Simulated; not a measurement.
Gas-phase electronic energies from the program, PBE0-D4/def2-TZVP geometries. CBS: MP2 limit from def2 TZ/QZ plus the TZ coupled-cluster correction, frozen cores. This one scheme is used for every species. DFT in def2-TZVPP. def2 core potentials past Kr. For Y outer-core shells are correlated without core-valence functions, which leaves a few kJ/mol of doubt a bond. One conformer a species, not always the lowest.

`[NH2][Y]([NH2])[NH2]` + HCl → `[NH2][Y]([NH2])[Cl]` + NH₃  (ligand exchange at a Y–N bond)

CCSD(T)/CBS gives -147.7 kJ/mol.

(1) Another level gave -150.6 kJ/mol. Which?
A. LDA (SPW92)/def2-TZVPP
B. BHLYP-D4/def2-TZVPP
C. PBE0-D4/def2-TZVPP
D. revPBE/def2-TZVPP

(2) What do rigid-rotor, harmonic-oscillator terms from PBE0-D4/def2-TZVP frequencies (298.15 K, 1 bar) make of the CCSD(T)/CBS value? (An estimate is asked.)

Largest T1 diagnostic among the species: 0.012.

## Answers

(1) C. PBE0-D4 -150.6, revPBE -144.3, LDA (SPW92) -139.0, BHLYP-D4 -157.2 kJ/mol.

(2) The calculation gave: ΔZPE = +12.8 kJ/mol, ΔH = -135.7 kJ/mol, ΔS = 12 J/(mol·K), ΔG = -139.4 kJ/mol.

At CCSD(T), def2-SVP lies −3.5 kJ/mol from the extrapolated value and def2-TZVPP +3.0 kJ/mol. In def2-TZVPP, CCSD(T) changes the Hartree–Fock value by +24.8 kJ/mol (the triples alone add +2.1 kJ/mol) and MP2 by +23.2 kJ/mol.

Wall times of runs on species here (2 to 10 atoms): PBE0-D4/def2-TZVPP single point (4 runs), 0.2 to 2.4 s each; CCSD(T)/def2-TZVPP single point (4 runs), 0.25 s to 2.4 min each. They ran on 2 to 4 threads of AMD EPYC 7R13 or Arm Neoverse V1 (where recorded). Some hosts were shared with other jobs. The program was a development build.
